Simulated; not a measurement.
C2H7OSi, charge -1, singlet, geometry from GFN2-xTB (a state made from the parent by changing its charge) (a gas-phase anion, which may not be bound at this level); PBE/STO-3G.

The program was given this input:
Input:
```yaml
crystal:
  periodic: [false, false, false]
  atoms:
    - {symbol: C, position_ang: [-1.36098681, -1.08038058, -0.11998823]}
    - {symbol: Si, position_ang: [-0.04122075, 0.31730496, -0.21530201]}
    - {symbol: C, position_ang: [1.61379526, -0.65273001, -0.05926929]}
    - {symbol: O, position_ang: [-0.22950357, 1.48807850, 0.76327942]}
    - {symbol: H, position_ang: [-1.20209821, -1.87808301, -0.84468734]}
    - {symbol: H, position_ang: [-1.38046650, -1.53667925, 0.86893250]}
    - {symbol: H, position_ang: [-2.35273664, -0.66784443, -0.30067988]}
    - {symbol: H, position_ang: [-0.06055976, 0.66044303, -1.68459379]}
    - {symbol: H, position_ang: [1.72141879, -1.09075650, 0.93224576]}
    - {symbol: H, position_ang: [2.45565190, 0.02340287, -0.20253480]}
    - {symbol: H, position_ang: [1.71505877, -1.45871655, -0.78514461]}
basis:
  gaussian:
    orbitals: STO-3G
hamiltonian:
  xc: pbe
total_charge: -1
```

It wrote (shortened):

```
Functional definition: PBE
405 factors; integrals over basis functions are off by at most 2.7e-5 eV
mean field evaluation 1: about -11949.6174 eV, gradient 3.2e1 eV
mean field evaluation 2: about -11883.9527 eV, gradient 1.7e2 eV
mean field evaluation 4: about -11953.4248 eV, gradient 5.1e0 eV
mean field evaluation 8: about -11953.4238 eV, gradient 3.7e-2 eV
mean field -11953.42377481 eV, -439.2802214027 hartree, gradient 1.4e-5 eV, S^2 0.000000; 0 other end points of the search recorded, 0 dependent functions left out
reference -11953.42379580 eV, -439.2802221741 hartree; 21, 21 occupied and 10, 10 virtual orbitals, 405 factors
Total energy: -11953.42379580 eV, -439.2802221741 hartree
```
